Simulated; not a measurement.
Consider the formal exchange of groups at a B–B bond: `C=CB(C)BCl` + `CC(=N)Cl` → `CC(=N)BCl` + `C=CB(C)Cl`.

Isolated molecules relaxed with PBE0-D4/def2-TZVP; ΔE leaves out vibrations. CCSD(T)/CBS adds triple-zeta CCSD(T) − MP2 to the extrapolated MP2 energy (def2 sets, frozen cores). Functionals use def2-TZVPP. B3LYP here is the variant with VWN-RPA as its local correlation; programs differ in this. Each species was taken in one conformer, which may not be the lowest.

```json
{"level": "PBE-D4", "ΔE (kJ/mol)": "-131.1", "difference from CCSD(T)/CBS": "18.9"}
{"level": "r2SCAN-D4", "ΔE (kJ/mol)": "-138.1", "difference from CCSD(T)/CBS": "11.9"}
{"level": "PBE0-D4", "ΔE (kJ/mol)": "-139.5", "difference from CCSD(T)/CBS": "10.5"}
{"level": "B3LYP-D4", "ΔE (kJ/mol)": "-140.8", "difference from CCSD(T)/CBS": "9.2"}
{"level": "ωB97X-V", "ΔE (kJ/mol)": "-144.8", "difference from CCSD(T)/CBS": "5.2"}
{"level": "ωB97M-V", "ΔE (kJ/mol)": "-149.9", "difference from CCSD(T)/CBS": "0.1"}
{"level": "B2PLYP", "ΔE (kJ/mol)": "-145.9", "difference from CCSD(T)/CBS": "4.1"}
{"level": "PBE", "ΔE (kJ/mol)": "-130.5", "difference from CCSD(T)/CBS": "19.5"}
{"level": "r2SCAN", "ΔE (kJ/mol)": "-138.2", "difference from CCSD(T)/CBS": "11.8"}
{"level": "PBE0", "ΔE (kJ/mol)": "-139.1", "difference from CCSD(T)/CBS": "10.9"}
{"level": "B3LYP", "ΔE (kJ/mol)": "-139.7", "difference from CCSD(T)/CBS": "10.3"}
{"level": "HF/def2-TZVPP", "ΔE (kJ/mol)": "-155.9", "difference from CCSD(T)/CBS": "-5.9"}
{"level": "MP2/def2-TZVPP", "ΔE (kJ/mol)": "-154.5", "difference from CCSD(T)/CBS": "-4.5"}
{"level": "SCS-MP2/def2-TZVPP", "ΔE (kJ/mol)": "-152.8", "difference from CCSD(T)/CBS": "-2.8"}
{"level": "CCSD/def2-TZVPP", "ΔE (kJ/mol)": "-152.2", "difference from CCSD(T)/CBS": "-2.2"}
{"level": "CCSD(T)/def2-TZVPP", "ΔE (kJ/mol)": "-151.1", "difference from CCSD(T)/CBS": "-1.1"}
{"level": "HF/def2-QZVPP", "ΔE (kJ/mol)": "-155.4", "difference from CCSD(T)/CBS": "-5.4"}
{"level": "MP2/def2-QZVPP", "ΔE (kJ/mol)": "-153.7", "difference from CCSD(T)/CBS": "-3.7"}
{"level": "SCS-MP2/def2-QZVPP", "ΔE (kJ/mol)": "-152.2", "difference from CCSD(T)/CBS": "-2.2"}
{"level": "HF/CBS(def2)", "ΔE (kJ/mol)": "-155.4", "difference from CCSD(T)/CBS": "-5.4"}
{"level": "MP2/CBS(def2)", "ΔE (kJ/mol)": "-153.4", "difference from CCSD(T)/CBS": "-3.4"}
{"level": "CCSD/CBS(def2)", "ΔE (kJ/mol)": "-151.1", "difference from CCSD(T)/CBS": "-1.1"}
{"level": "CCSD(T)/CBS", "ΔE (kJ/mol)": "-150.0", "difference from CCSD(T)/CBS": "0"}
```

Largest T1 diagnostic among the species: 0.012.

From PBE to PBE0 (25 % exact exchange), in def2-TZVPP and without D4, ΔE moves by −8.6 kJ/mol.

CCSD(T)/CBS has its own doubt, a few kJ/mol and more with outer-core shells, so smaller differences from it don't rank the levels.

Wall-clock times of runs on species here (8 to 13 atoms): PBE-D4/def2-TZVPP single point (4 runs), 2.1 to 3.6 s each; B3LYP-D4/def2-TZVPP single point (4 runs), 3.6 to 7 s each; B97M-V/def2-TZVPP single point (3 runs), 5 to 8 s each; wB97M-V/def2-TZVPP single point (4 runs), 9.5 to 15 s each; PBE0-D4/def2-TZVP relaxation (4 runs), 21 to 82 s each; CCSD(T)/def2-TZVPP single point (4 runs), 49 s to 14 min each. They ran on 2 to 4 threads of Arm Neoverse N1 or Arm Neoverse V2 (where recorded). Some hosts were shared with other jobs. The program was a development build.
